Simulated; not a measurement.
Ti III, 20 electrons, occupied as [Ar] 3d2. All-electron calculation, scalar-relativistic Kohn-Sham, PBE, spin-unpolarised, spherical densities, point nucleus. Program: a radial shooting solver on a logarithmic mesh with Libxc functionals.

Unscreened Slater integrals over Kohn-Sham orbitals (eV).

F0(3d,3d): 17.572
F2(3d,3d): 8.0478
F4(3d,3d): 4.9909
F0(3d,3p): 19.741
F2(3d,3p): 9.2150
G1(3d,3p): 11.501
G3(3d,3p): 6.8937
F0(3d,3s): 20.317
G2(3d,3s): 8.6425
F0(3d,2p): 24.864
F2(3d,2p): 4.0215
G1(3d,2p): 2.7263
G3(3d,2p): 1.5412
F0(3p,3p): 22.710
F2(3p,3p): 11.394
F0(3p,3s): 23.488
G1(3p,3s): 15.604
F0(3p,2p): 30.924
F2(3p,2p): 5.8856
G0(3p,2p): 2.3051
G2(3p,2p): 2.3836
F0(3s,3s): 24.354
F0(3s,2p): 32.410
G1(3s,2p): 2.5965
F0(2p,2p): 85.861
F2(2p,2p): 40.250

Derived for the open shells (J is the average intra-shell exchange parameter used in DFT+U). 3d: Racah B = F2/49 - 5 F4/441 = 0.1077 eV, C = 35 F4/441 = 0.3961 eV, C/B = 3.68, F4/F2 = 0.620, J = (F2 + F4)/14 = 0.9313 eV.

Cost: the calculation behind this took 0.08 s of wall time on one thread (processor not recorded).
